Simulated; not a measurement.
Reactions of `NCBBr`.

Computed with an electronic-structure code on PBE0-D4/def2-TZVP structures; ΔE is electronic, products minus reactants. CCSD(T)/CBS is the MP2 limit (def2-TZVPP, def2-QZVPP) plus CCSD(T) − MP2 in def2-TZVPP, frozen cores. This one scheme is used for every species. Functionals use def2-TZVPP. Elements past krypton have def2 core potentials. For Br, In outer-core shells are correlated without core-valence functions, which leaves a few kJ/mol of doubt a bond. Scalar relativity is left out up to krypton. One conformer a species, not always the lowest.

| reaction | PBE0-D4 (kJ/mol) | ωB97X-V (kJ/mol) | MP2/CBS(def2) (kJ/mol) |
| --- | --- | --- | --- |
| `NCBBr` + `[OH][InH2]` → `BBr` + `NC[O][InH2]` | 69 | 63 | 73 |
| `NCBBr` + `COBCl` → `COBBr` + `NCBCl` | 2 | 1 | 2 |
| `NCBBr` + CH₃SH → `CSCN` + `BBr` | 39 | 37 | 35 |
| `NCBBr` + `CCB(N)S` → `CCBCN` + `NB(S)Br` | 19 | 18 | 20 |
| `NCBBr` + `N#COCO` → `OCBBr` + `N#COCN` | -13 | -12 | -11 |
| `NCBBr` + `[NH2][InH][NH2]` → `NBBr` + `N[CH2][InH][NH2]` | -90 | -83 | -82 |
| `NCBBr` + `[NH2][In]([Br])[Br]` → `NBCN` + `[Br][In]([Br])[Br]` | -157 | -154 | -146 |
| `NCBBr` + HCl → `ClBBr` + CH₃NH₂ | -78 | -78 | -81 |
| `NCBBr` + `c1ccccc1` → `NCc1ccccc1` + `BBr` | 39 | 36 | 33 |
| `NCBBr` + `COC=N` → `COBCN` + `N=CBr` | 5 | 2 | 4 |

Problem. Give the CCSD(T)/CBS values in the same order. (Best estimate.)

Solution. Computed: 67, 2, 37, 21, -10, -81, -149, -78, 35, 0 kJ/mol.

Largest T1 diagnostic: 0.017, for `[OH][InH2]`.

Wall-clock times of runs on species here (2 to 17 atoms): PBE0-D4/def2-TZVPP single point (29 runs), 0.2 to 10 s each on 2 to 4 threads, plus one NVIDIA H100 GPU for one of the runs; PBE0-D4/def2-TZVP vibrational analysis (21 runs), 1.5 s to 7.3 min each on 2 to 4 threads. They ran on various AMD EPYC, Arm Neoverse and Intel Xeon processors (where recorded). Some hosts and some GPUs were shared, so the times are rough. The program was a development build.
